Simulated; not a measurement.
Basis-set series for CH₉N₃OZr (`C[O][Zr]([NH2])([NH2])[NH2]`). Charge 0, multiplicity 1. Zr takes the def2 core potential. All single points use the PBE0-D4/def2-TZVP geometry. It is one conformer, not always the lowest.

```tsv
functional	basis	functions	energy (Eh)	HOMO (eV)	LUMO (eV)
PBE0-D4	def2-SVP	146	-329.68327	-6.49	0.20
PBE0-D4	def2-QZVPP	636	-330.05231	-6.76	-0.17
ωB97M-V	def2-SVP	146	-329.79868	-8.85	1.21
ωB97M-V	def2-QZVPP	636	-330.17955	-9.13	0.64
```

**Question.** Give the rows for def2-TZVPP. (Estimate.)

**Answer.** The program gave:
| functional | basis | functions | energy (Eh) | HOMO (eV) | LUMO (eV) |
| --- | --- | --- | --- | --- | --- |
| PBE0-D4 | def2-TZVPP | 337 | -330.03206 | -6.71 | -0.04 |
| ωB97M-V | def2-TZVPP | 337 | -330.16023 | -9.08 | 0.91 |

Positive LUMOs are unbound and depend on the basis.

Wall-clock times of runs on this molecule (15 atoms): PBE0-D4/def2-SVP single point, 1.8 s; PBE0-D4/def2-TZVP vibrational analysis, 5.7 min. They ran on 4 threads of Arm Neoverse V2. The hosts were shared, and the program was a development build.
